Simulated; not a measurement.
All-electron atom: Cf in [Rn] 5f10 7s2 (the NIST ground configuration). Calculated with a radial shooting solver on a logarithmic mesh with Libxc functionals: scalar-relativistic Kohn-Sham, PBE, spin-polarised, spherical densities, point nucleus; open shells are filled with parallel spins first (spin-orbit coupling, left out, can overturn this in heavy ions); hard spherical wall at 20 bohr.

Unscreened Slater integrals over Kohn-Sham orbitals (hartree). They are taken over the spin-up orbitals. Empty in this configuration: 6d.

integral,value
"F0(7s,7s)",0.23176
"F0(7s,5f)",0.29670
"G3(7s,5f)",0.015269
"F0(7s,6p)",0.28908
"G1(7s,6p)",0.026867
"F0(7s,6d)",0.23554
"G2(7s,6d)",0.10197
"F0(5f,5f)",0.77605
"F2(5f,5f)",0.37872
"F4(5f,5f)",0.24544
"F6(5f,5f)",0.17960
"F0(5f,6p)",0.61582
"F2(5f,6p)",0.26885
"G2(5f,6p)",0.17889
"G4(5f,6p)",0.13069
"F0(5f,6d)",0.33292
"F2(5f,6d)",0.083291
"F4(5f,6d)",0.040740
"G1(5f,6d)",0.046806
"G3(5f,6d)",0.032978
"G5(5f,6d)",0.024261
"F0(6p,6p)",0.54609
"F2(6p,6p)",0.29690
"F0(6p,6d)",0.32193
"F2(6p,6d)",0.12174
"G1(6p,6d)",0.11872
"G3(6p,6d)",0.072813
"F0(6d,6d)",0.24467
"F2(6d,6d)",0.11518
"F4(6d,6d)",0.072487

Derived for the open shells (J is the average intra-shell exchange parameter used in DFT+U). 5f: F4/F2 = 0.648, F6/F2 = 0.474, J = (286 F2 + 195 F4 + 250 F6)/6435 = 0.03125 hartree.

Cost: the run behind this needed 0.45 s on one thread (processor not recorded).
